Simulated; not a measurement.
`C[O][Mg][CH3]` + `[F][Ti]([F])([F])[SH]` → `C[O][Mg][SH]` + `[CH3][Ti]([F])([F])[F]`  (redistribution)

Calculated with an electronic-structure code (gas phase, PBE0-D4/def2-TZVP geometries, no zero-point term in ΔE). CCSD(T)/CBS adds triple-zeta CCSD(T) − MP2 to the extrapolated MP2 energy (def2 sets, frozen cores). DFT in def2-TZVPP. B3LYP here is the variant with VWN-RPA as its local correlation; programs differ in this. For Mg, Ti outer-core shells are correlated without core-valence functions, which leaves a few kJ/mol of doubt a bond. Scalar relativity is left out up to krypton. Each species was taken in one conformer, which may not be the lowest.

Task: Is it downhill or uphill in electronic energy at CCSD(T)/CBS, and by how much? (Estimate.)

Result: the program gave: Downhill: ΔE = -9.7 kcal/mol.

Task: What do these levels give: revPBE-D4, BLYP, B3LYP, MP2/def2-QZVPP, HF/CBS(def2), CCSD/CBS(def2)? (Estimate.)

Result: the program gave: revPBE-D4 -5.0, BLYP -5.3, B3LYP -8.0, MP2/def2-QZVPP -8.3, HF/CBS(def2) -16.0, CCSD/CBS(def2) -12.7 kcal/mol.

Largest T1 diagnostic among the species: 0.025, so the coupled-cluster value is less sure than usual.

From PBE to PBE0 (25 % exact exchange), in def2-TZVPP and without D4, ΔE moves by −3.3 kcal/mol. Leaving LDA and LC-ωPBE aside and taking each functional with its dispersion term where it has one, the values, not all of them listed here, spread over 6.3 kcal/mol, from BHLYP-D4 to PBE-D4. LDA lies +1.0 kcal/mol from PBE without D4.

Wall times of runs on species here (6 to 10 atoms): revPBE-D4/def2-TZVPP single point (4 runs), 1.1 to 7 s each; PBE0-D4/def2-TZVPP single point (4 runs), 1.5 to 17 s each; MP2/def2-QZVPP single point (4 runs), 9.5 to 51 s each; CCSD(T)/def2-TZVPP single point (4 runs), 23 s to 3.5 min each. They ran on 2 to 4 threads of Intel Xeon Platinum 8488C or Intel Xeon at 2.5 GHz (where recorded). Some hosts were shared with other jobs. The program was a development build.
